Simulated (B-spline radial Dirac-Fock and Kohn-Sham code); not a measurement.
Cf: non-radiative channels of the L1 vacancy

System: atomic californium, configuration [Rn] 5f10 6d2 (not the ground configuration).

The run's input, task.json:

```json
{"items": [{
  "Z": 98,
  "q": 0,
  "cfg": [[1, 0, 2], [2, 0, 2], [2, 1, 6], [3, 0, 2], [3, 1, 6], [3, 2, 10], [4, 0, 2], [4, 1, 6], [4, 2, 10], [4, 3, 14], [5, 0, 2], [5, 1, 6], [5, 2, 10], [5, 3, 10], [6, 0, 2], [6, 1, 6], [6, 2, 2]],
  "A": 251,
  "rrms": 5.8435,
  "do": ["binding", "quiet", "decay"],
  "holes": ["K", "L1", "L2", "L3", "M1", "M2", "M3", "M4", "M5", "N1", "N2", "N3", "N4", "N5", "N6", "N7"]
}]}
```

Command: `python xray_run.py task.json out`

Method: independent-particle radiative and Coulomb Auger rates from relativistic LDA hole-state orbitals, with Dirac-Fock energies. Computed with an atomic code on a B-spline grid. Kinetic energies are configuration averages from the vacuum level; the two-hole energies are estimated from single-hole states.

```
transition  kinetic energy (eV)  width (meV)  share (%)
   L1-L2N6                330.7          198        1.4
   L1-L2N7                347.6          265        1.9
   L1-L2O1                465.0         92.6        0.7
   L1-L3M3                865.5          420        3.0
   L1-L3M4               1481.8         3380       24.6
   L1-L3M5               1732.2         4020       29.2
   L1-L3N1               4237.4          252        1.8
   L1-L3N2               4425.5          101        0.7
   L1-L3N3               4768.0          115        0.8
   L1-L3N4               5066.2          556        4.0
   L1-L3N5               5129.7          645        4.7
   L1-L3N6               5532.2          334        2.4
   L1-L3N7               5549.2          394        2.9
   L1-L3O4               5952.8          113        0.8
   L1-L3O5               5966.3          128        0.9
   L1-M1M1              12382.0         88.9        0.6
   L1-M1M2              12811.1          188        1.4
   L1-M1M3              14048.2          255        1.8
   L1-M1M4              14668.5          182        1.3
   L1-M1M5              14908.0          210        1.5
   L1-M2M5              15314.4         93.1        0.7
   L1-M4M5              17179.3          278        2.0
   L1-M5M5              17420.8         70.1        0.5
   L1-M1N3              17911.4         67.9        0.5
```

Coster-Kronig rates are the weakest part of this model and often come out 1.5 to 2.5 times too large. The listed channels hold 90 % of the non-radiative rate. Summed by principal shells, of 13.8 eV in all: LLM 56.8 %, LLN 20.8 %, LMM 10.4 %, LLO 5.0 %, LMN 4.7 %, LMO 1.0 %.
